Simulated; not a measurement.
Program: an electronic-structure code.

The input (input.yaml):

```yaml
crystal:
  lattice:
    - [7.67918, 0.0, 0.0]
    - [3.83959, 6.650365, 0.0]
    - [0.0, 0.0, 21.868765]
  atoms:
    - { symbol: H, position: [0.1666667, 0.1666667, 0.0457273] }
    - { symbol: H, position: [0.6666667, 0.1666667, 0.0457273] }
    - { symbol: H, position: [0.1666667, 0.6666667, 0.0457273] }
    - { symbol: H, position: [0.6666667, 0.6666667, 0.0457273] }
    - { symbol: Si, position: [0.1666667, 0.1666667, 0.1143183] }
    - { symbol: Si, position: [0.6666667, 0.1666667, 0.1143183] }
    - { symbol: Si, position: [0.1666667, 0.6666667, 0.1143183] }
    - { symbol: Si, position: [0.6666667, 0.6666667, 0.1143183] }
    - { symbol: Si, position: [-0.1666667, 0.3333333, 0.1501572] }
    - { symbol: Si, position: [0.3333333, 0.3333333, 0.1501572] }
    - { symbol: Si, position: [-0.1666667, 0.8333333, 0.1501572] }
    - { symbol: Si, position: [0.3333333, 0.8333333, 0.1501572] }
    - { symbol: Si, position: [-0.1666667, 0.3333333, 0.257674] }
    - { symbol: Si, position: [0.3333333, 0.3333333, 0.257674] }
    - { symbol: Si, position: [-0.1666667, 0.8333333, 0.257674] }
    - { symbol: Si, position: [0.3333333, 0.8333333, 0.257674] }
    - { symbol: Si, position: [0.0, 0.0, 0.2935129] }
    - { symbol: Si, position: [0.5, 0.0, 0.2935129] }
    - { symbol: Si, position: [0.0, 0.5, 0.2935129] }
    - { symbol: Si, position: [0.5, 0.5, 0.2935129] }
    - { symbol: H, position: [0.0, 0.5, 0.3598175] }
    - { symbol: H, position: [0.5, 0.5, 0.3598175] }
    - { symbol: O, position: [-0.0064711, -0.0041551, 0.4829674], spin: 1.0 }
    - { symbol: O, position: [-0.125898, 0.1928545, 0.4852538] }
magnetization:
  spin_polarized: true
basis:
  ecutwfc: 420.0
kpoints:
  mp_grid: { grid: [2, 2, 1] }
hamiltonian:
  xc: pbe
  pseudopotentials: { kind: paw, paw: { folder: soft_1 } }
scf:
  occupations: { method: fermi_dirac, width: 0.02 }
  lower_state_search: "off"
  max_iter: 60
md:
  timestep: 0.5
  n_steps: 25
  ensemble: nve
  initial_velocities: zero
  seed: 358484
  initial_site_velocities:
    - { site: 22, velocity: [0.049917, 0.0, -0.059489] }
    - { site: 23, velocity: [0.049917, 0.0, -0.059489] }
  constraints: [{ sites: [0, 1, 2, 3, 4, 5, 6, 7] }]
  masses: [{ species: H, mass: 0.0 }]
```

Run as:

```bash
$ dft run input.yaml --threads 2 --pin off --max-ram 5120MiB --backend cpu --events-out ev --progress --plain --runs-dir out
```

**Question.** What happens when this is run?

**Answer.** The input was rejected before any iteration.

```
Error: invalid value for `md.masses[].mass`: must be finite and > 0; got 0 u
```

Timing: the PBE dynamics run behind this (24 atoms in its input) lasted 0.01 s of wall time on 2 threads of Arm Neoverse V2. The host was shared, so the time is rough. The program was a development build.
